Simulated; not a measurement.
Gas-phase electronic energies from the program, PBE0-D4/def2-TZVP geometries. CCSD(T)/CBS is the MP2 limit (def2-TZVPP, def2-QZVPP) plus CCSD(T) − MP2 in def2-TZVPP, frozen cores. Each species was taken in one conformer, which may not be the lowest.

Reaction (redistribution): `N[SiH](O)[SiH2]O` + `C=[C]([AlH2])S` → `C=[C]([AlH2])[SiH2]O` + `N[SiH](O)S`

`N[SiH](O)[SiH2]O`:

```xyz
12

N     0.787   -1.211    1.417
Si    0.622    0.188    0.453
O    -0.415    1.372    1.004
Si   -0.466   -0.272   -1.573
O    -1.517    0.976   -1.846
H     0.061   -1.901    1.510
H     1.507   -1.316    2.111
H     1.999    0.753    0.391
H    -0.191    1.840    1.810
H     0.462   -0.385   -2.730
H    -1.197   -1.572   -1.474
H    -1.652    1.530   -1.072
```

`C=[C]([AlH2])S`:

Cartesian coordinates in Å:
```
C 0.595 -0.043 1.429
C 0.325 0.289 0.159
Al -1.012 -0.743 -0.799
S 1.174 1.627 -0.599
H 0.073 -0.869 1.902
H 1.328 0.475 2.045
H -1.727 -1.930 -0.032
H -1.335 -0.360 -2.305
H 0.578 1.556 -1.800
```

`C=[C]([AlH2])[SiH2]O`:

Cartesian coordinates in Å:
```
C -1.532 -0.909 0.315
C -0.506 -0.143 -0.086
Al -0.945 1.513 -1.011
Si 1.225 -0.669 0.284
O 1.939 0.613 1.048
H -1.394 -1.850 0.853
H -2.573 -0.641 0.130
H 0.161 2.389 -1.734
H -2.480 1.923 -1.047
H 1.229 -1.890 1.143
H 1.981 -0.981 -0.965
H 2.895 0.644 1.068
```

`N[SiH](O)S`:

Z-matrix (Å, degrees):
```
Si
O 1 1.644
S 1 2.137 2 105.1
N 1 1.696 2 112.5 3 -119.7
H 1 1.483 2 110.7 3 120.7
H 2 0.959 1 117.6 3 -57.1
H 3 1.344 1 94.0 2 174.4
H 4 1.007 1 120.6 2 -81.2
H 4 1.007 1 120.9 2 68.7
```

| species | CCSD(T)/def2-SVP energy (Eh) |
| --- | --- |
| `N[SiH](O)[SiH2]O` | -786.68567 |
| `C=[C]([AlH2])S` | -718.32539 |
| `C=[C]([AlH2])[SiH2]O` | -685.93844 |
| `N[SiH](O)S` | -819.11794 |

Task: Work out ΔE.

Result: ΔE = (-685.93844) + (-819.11794) − (-786.68567) − (-718.32539) = -0.04532 Eh = -119.0 kJ/mol. CCSD(T)/CBS gives -124.7 kJ/mol.

Largest T1 diagnostic among the species: 0.012.

Leaving LDA and LC-ωPBE aside and taking each functional with its dispersion term where it has one, the values, not all of them listed here, spread over 27.1 kJ/mol, from ωB97M-V to PBE-D4. From PBE to PBE0 (25 % exact exchange), in def2-TZVPP and without D4, ΔE moves by −11.9 kJ/mol. In def2-TZVPP, CCSD(T) changes the Hartree–Fock value by +16.6 kJ/mol (the triples alone add +3.1 kJ/mol) and MP2 changes it by +9.4 kJ/mol.

Wall times of runs on species here (9 to 12 atoms): LC-wPBE/def2-TZVPP single point (4 runs), 2.6 to 3.7 s each; PBE0-D4/def2-TZVPP single point (4 runs), 3.1 to 4.2 s each; B97M-V/def2-TZVPP single point (4 runs), 9.5 to 13 s each; wB97M-V/def2-TZVPP single point (4 runs), 11 to 18 s each; PBE0-D4/def2-TZVP relaxation (4 runs), 23 s to 2.8 min each; PBE0-D4/def2-TZVP vibrational analysis (4 runs), 2 to 2.9 min each. They ran on 2 to 4 threads of Arm Neoverse V1 or Arm Neoverse V2 (where recorded). Some hosts were shared, so the times are rough. The program was a development build.
